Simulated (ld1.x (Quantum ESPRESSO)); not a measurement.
## Po: excitation energies, all-electron against PAW

polonium, PAW, made with ld1.x (Quantum ESPRESSO) 7.5 (Wu–Cohen, fully relativistic). Core [Xe] 4f14 5d10, reference 6s2 6p2.5 (charge +1.5). Waves: 6s (bound): rcut 1.55, rcutus 2.05 bohr; 6s channel at -1.75 Ry: rcut 1.55, rcutus 2.05 bohr; 6p (bound): rcut 2.04, rcutus 2.16 bohr; 6p channel at 0.5 Ry: rcut 2.04, rcutus 2.16 bohr; 6d channel at 0.05 Ry: rcut 1.90, rcutus 2.45 bohr. Local part: all-electron potential smoothed inside 1.65 bohr (lloc = -1). Core correction: Bessel-smoothed model core, default radius (core density twice the valence density). Augmentation charge: PSQ, inside the norm-conserving radii.

Open shells are filled in proportion to 2j + 1 (rel_dist='average').

Energies are relative to the spin-unpolarised reference configuration 6s2 6p2.5; without spin polarisation the order of configurations can differ from experiment. Not all tests gave a result: test run stopped at test 5 of 7 (negative rho).

```
valence configuration  charge  ΔE all-electron (eV)  error AE − PS (meV)
              6s2 6p4       0               -17.036                  -25
              6s2 6p3      +1                -7.605                 -4.6
              6s2 6p2      +2                 9.665                 -7.1
            6s2 6p3.5    +0.5               -13.245                  -15
```

The ghost test of this file was not conclusive.

Cost: the calculation behind this took 2.9 s on one thread (processor not recorded).
